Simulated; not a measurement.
Someone proposes this structure and relaxes it. C2H6F2Si (intended: SMILES C[Si](C)(F)F), positions of C1 and Si2 exchanged.

```xyz
11

C      0.0555     0.6641    -0.2814
Si     1.4424    -0.5807    -0.1748
C     -1.4968    -0.0702     0.4506
F      0.4792     2.0524     0.5766
F     -0.2189     1.0629    -1.8965
H      1.1633    -1.4941    -0.7391
H      2.3649    -0.1444    -0.6098
H      1.6226    -0.8432     0.8879
H     -2.3210     0.6696     0.3873
H     -1.7752    -0.9837    -0.1139
H     -1.3159    -0.3327     1.5132
```
Charge 0, spin multiplicity 1.

Problem. Does this structure survive relaxation with PBE0/def2-TZVP, restricted as run, and what comes out?

Solution. After 11 energy evaluations the energy has fallen by 243.4 kcal/mol and it rearranges, SMILES CC(F)(F)[SiH3]. Against the start: Newly counted as bonds: C1–C3 (1.87 → 1.50 Å), C1–F4 (1.69 → 1.38 Å), C1–F5 (1.69 → 1.38 Å). The end point (Cs): minimum.

Final geometry:
```xyz
11

C     -0.1204     0.5965    -0.2009
Si     1.4196    -0.5601    -0.1765
C     -1.3940     0.0434     0.3726
F      0.2011     1.7523     0.4730
F     -0.3512     0.9749    -1.5036
H      1.1026    -1.7813    -0.9588
H      2.5624     0.1665    -0.7770
H      1.7104    -0.9260     1.2325
H     -2.1791     0.7990     0.2940
H     -1.6991    -0.8479    -0.1774
H     -1.2523    -0.2174     1.4223
```

Another start of this set ends 114.9 kcal/mol lower at this level (the intended structure, SMILES C[Si](C)(F)F; C2v). Bonds are judged by distance (1.2 times the sum of covalent radii, 1.32 for bridging hydrogen, 1.5 where pieces are held stiffly; atoms across a flat four-ring of two O, N, S or halogen bridges, and doubly bridged s-block atoms, are not joined).
